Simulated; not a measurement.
Reactions of CH₈ClNSi₂ (`C[Si](N)([SiH3])Cl`).

Isolated molecules relaxed with PBE0-D4/def2-TZVP; ΔE leaves out vibrations. CCSD(T)/CBS adds triple-zeta CCSD(T) − MP2 to the extrapolated MP2 energy (def2 sets, frozen cores). This one scheme is used for every species. Triplets are unrestricted, without spin–orbit coupling. One conformer a species, not always the lowest.

Question: Order these by ΔE at CCSD(T)/CBS, lowest first. (Estimate.)
A. `C[Si](N)([SiH3])Cl` → `C[Si]Cl` + `N[SiH3]`
B. `C[Si](N)([SiH3])Cl` + `N[SiH](O)O` → `CN[SiH](O)O` + `N[SiH]([SiH3])Cl`
C. `C[Si](N)([SiH3])Cl` + H₂O → `C[Si](O)([SiH3])Cl` + NH₃
D. `C[Si](N)([SiH3])Cl` + H₂S → `C[Si](N)(S)Cl` + SiH₄
E. `C[Si](N)([SiH3])Cl` + NH₃ → `C[Si](N)(N)[SiH3]` + HCl
F. `C[Si](N)([SiH3])Cl` → `[CH2]` (triplet) + `N[SiH]([SiH3])Cl`
G. `C[Si](N)([SiH3])Cl` + `O[SiH](O)[SiH3]` → `CO[SiH](O)[SiH3]` + `N[SiH]([SiH3])Cl`
H. `C[Si](N)([SiH3])Cl` + `O[SiH2]CCl` → `[SiH3]O[SiH2]CCl` + `C[SiH](N)Cl`

Answer: H (-1.12 eV), D (-0.74 eV), C (-0.39 eV), E (+0.62 eV), B (+0.95 eV), G (+1.10 eV), A (+2.19 eV), F (+5.04 eV).

Largest T1 diagnostic: 0.013, for `O[SiH](O)[SiH3]`.

Wall times of runs on species here: PBE0-D4/def2-TZVP vibrational analysis (17 runs), 0.8 s to 4.1 min each. They ran on 2 to 4 threads of various AMD EPYC, Arm Neoverse and Intel Xeon processors (where recorded), plus one NVIDIA H100 GPU for 2 of the runs. Some shared hosts and GPUs; development build.
